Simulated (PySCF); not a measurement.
# Highest orbital energy against ionisation energy along the halogens

Calculated with PySCF 2.14, no spin-orbit coupling. Each cell gives −ε(HOMO) / ΔSCF in eV; NIST values include spin-orbit coupling, (s) semi-empirical, (t) theoretical.

```
                             species              UHF              LDA              PBE             PBE0           r2SCAN  NIST (lowest levels)
  F⁺ (aug-cc-pVTZ-DK, spin-free X2C)  35.636 / 33.378  26.171 / 35.247  26.450 / 35.411  29.027 / 35.240  27.037 / 35.099                34.971
 Cl⁺ (aug-cc-pVTZ-DK, spin-free X2C)  23.629 / 22.573  18.322 / 23.948  18.354 / 23.831  19.934 / 23.826  18.711 / 23.795                23.814
 Br⁺ (aug-cc-pVTZ-DK, spin-free X2C)  21.088 / 20.239  16.603 / 21.643  16.496 / 21.368  17.903 / 21.381  16.865 / 21.437                21.591
 I⁺ (aug-cc-pVTZ-DK3, spin-free X2C)  18.368 / 17.661  14.699 / 19.030  14.536 / 18.716  15.744 / 18.733  14.825 / 18.731                19.131
At⁺ (aug-cc-pVTZ-DK3, spin-free X2C)  17.291 / 16.646  13.950 / 18.071  13.739 / 17.722  14.873 / 17.726  13.983 / 17.661      17.88 ± 0.02 (s)
```

**Question.** How far is −ε(HOMO) from ΔSCF on average for each method, and why?

**Answer.** UHF 1.10 eV; LDA -5.64 eV; PBE -5.49 eV; PBE0 -3.89 eV; r2SCAN -5.06 eV. Hartree-Fock orbital energies lack relaxation and so exceed the ΔSCF value; semilocal functionals have convex E(N) from self-interaction, so their HOMO lies far too high; exact exchange moves hybrids part of the way back.

Cost: of two of the runs behind this (PySCF), the shorter took 12 s of wall time and the longer 32 s, on one thread of Arm Neoverse V1. The hosts were shared with other jobs. Work shared with other runs, such as the integrals, isn't counted.
